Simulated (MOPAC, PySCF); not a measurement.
Precursor series Zn NH2-N(CH3)2. Gas-phase values, no solvent. One relaxed conformer stands for each flexible species; it need not be the lowest.

Quantity: redistribution energy (mixed species minus the weighted end members), in eV. Semi-empirical values (MOPAC) are differences of heats of formation.

Level 1: B3LYP/6-311+G** (LANL2DZ on Zn) // PBE-D3(BJ)/def2-SVP (PySCF)
Level 2: B3LYP/6-31G* (LANL2DZ on Zn) // PBE-D3(BJ)/def2-SVP (PySCF)
Level 3: frozen-core MP2/6-31G* (LANL2DZ on Zn) // PBE-D3(BJ)/def2-SVP (PySCF)
Level 4: PM7 // PBE-D3(BJ)/def2-SVP (MOPAC)

```
species                                             level 2  level 3  level 4
--------------------------------------------------  -------  -------  -------
1 of 2 NH2 replaced by N(CH3)2: [Zn(NH2)(N(CH3)2)]   -0.010   -0.004    0.001
```

Task: What does level 1 give for each?

Result: 
- 1 of 2 NH2 replaced by N(CH3)2: [Zn(NH2)(N(CH3)2)]: -0.008
